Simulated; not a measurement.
`C[SiH](F)[SiH2]N` + BH₃ → `B[SiH2][SiH](C)F` + NH₃ at 600 K and 1 bar (formal exchange of groups at the Si–N bond).

Gas-phase electronic energies from the program, PBE0-D4/def2-TZVP geometries. CCSD(T)/CBS adds triple-zeta CCSD(T) − MP2 to the extrapolated MP2 energy (def2 sets, frozen cores). This one scheme is used for every species. Each species was taken in one conformer, which may not be the lowest.

```json
{"species": "`C[SiH](F)[SiH2]N`", "CCSD(T)/CBS energy (Eh)": "-775.61955", "H − E (kJ/mol)": "318.8", "S (J/(mol·K))": "503.9"}
{"species": "BH₃", "CCSD(T)/CBS energy (Eh)": "-26.55200", "H − E (kJ/mol)": "91.4", "S (J/(mol·K))": "217.3"}
{"species": "`B[SiH2][SiH](C)F`", "CCSD(T)/CBS energy (Eh)": "-745.64707", "H − E (kJ/mol)": "304.0", "S (J/(mol·K))": "512.8"}
{"species": "NH₃", "CCSD(T)/CBS energy (Eh)": "-56.50880", "H − E (kJ/mol)": "112.4", "S (J/(mol·K))": "219.5"}
```

H − E and S are ideal-gas, rigid-rotor, harmonic terms from PBE0-D4/def2-TZVP, for one conformer and one mirror image of each species. 1 Eh = 2625.50 kJ/mol, R = 8.31446 J/(mol·K).

Question: By hand: ΔE, ΔH, ΔS and ΔG.

Answer: ΔE = (-745.64707) + (-56.50880) − (-775.61955) − (-26.55200) = 0.01568 Eh = 41.2 kJ/mol. Δ(H − E) = 304.0 + 112.4 − 318.8 − 91.4 = 6.2, so ΔH = 47.4 kJ/mol. ΔS = 512.8 + 219.5 − 503.9 − 217.3 = 11.1 J/(mol·K). ΔG = 47.4 − 600 × (11.1)/1000 = 40.7 kJ/mol.

Question: By hand: the equilibrium constant, and the temperature at which ΔG would vanish if ΔH and ΔS stayed fixed.

Answer: log₁₀ K = −ΔG/(RT ln 10) = -3.5. ΔG = 0 at ΔH/ΔS = 4270 K, far beyond where these terms or the molecules hold.

The number of gas molecules stays the same, so ΔS is small and ΔH decides. A doubt of 5 kJ/mol in ΔE shifts log₁₀ K by 0.4 here. Other conformers and mirror images would add mixing entropy, several J/(mol·K) or more a flexible species. Modes under 60 cm⁻¹, often nearly free rotors, make the harmonic entropy too high. These are equilibria of isolated gas molecules and say nothing of rates. Largest T1 diagnostic: 0.013 (customary marks: 0.02 for closed shells, 0.045 for open ones).

Wall-clock times of runs on species here (4 to 13 atoms): PBE0-D4/def2-TZVP relaxation (4 runs), 2 s to 1.9 min each; PBE0-D4/def2-TZVP vibrational analysis (4 runs), 3.5 s to 3.1 min each. They ran on 2 to 4 threads of various AMD EPYC and Arm Neoverse processors (where recorded). Some hosts were shared, and the program was a development build.
